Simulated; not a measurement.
Question: Species: Th LXXXII. Configuration: [He] 2s2 2p5. Calculated with a radial shooting solver on a logarithmic mesh with Libxc functionals: scalar-relativistic Kohn-Sham, BLYP, spin-polarised, spherical densities, finite nucleus; open shells are filled with parallel spins first (spin-orbit coupling, left out, can overturn this in heavy ions); Fermi nuclear charge, rms radius 5.7848 fm. Some entries of the table are withheld. Estimate them.

| orbital | occ. | eigenvalue (eV) | <r> (bohr) | <r^2> (bohr^2) |
|---|---|---|---|---|
| 1s up | 1 | -118695.6 | 0.01409 | (1) |
| 1s down | 1 | -118676.5 | 0.01408 | (2) |
| 2s up | 1 | -28520.43 | 0.05821 | (3) |
| 2s down | 1 | -28489.56 | 0.05823 | (4) |
| 2p up | 3 | (5) | 0.05357 | 0.003502 |
| 2p down | 2 | (6) | 0.05360 | 0.003506 |

Answer: 
(1) 1s up <r^2> (bohr^2): 0.0002778
(2) 1s down <r^2> (bohr^2): 0.0002777
(3) 2s up <r^2> (bohr^2): 0.004021
(4) 2s down <r^2> (bohr^2): 0.004024
(5) 2p up eigenvalue (eV): -25272.64
(6) 2p down eigenvalue (eV): -25237.58

Time and hardware: the run behind this took 0.08 s of wall time on one thread (processor not recorded).
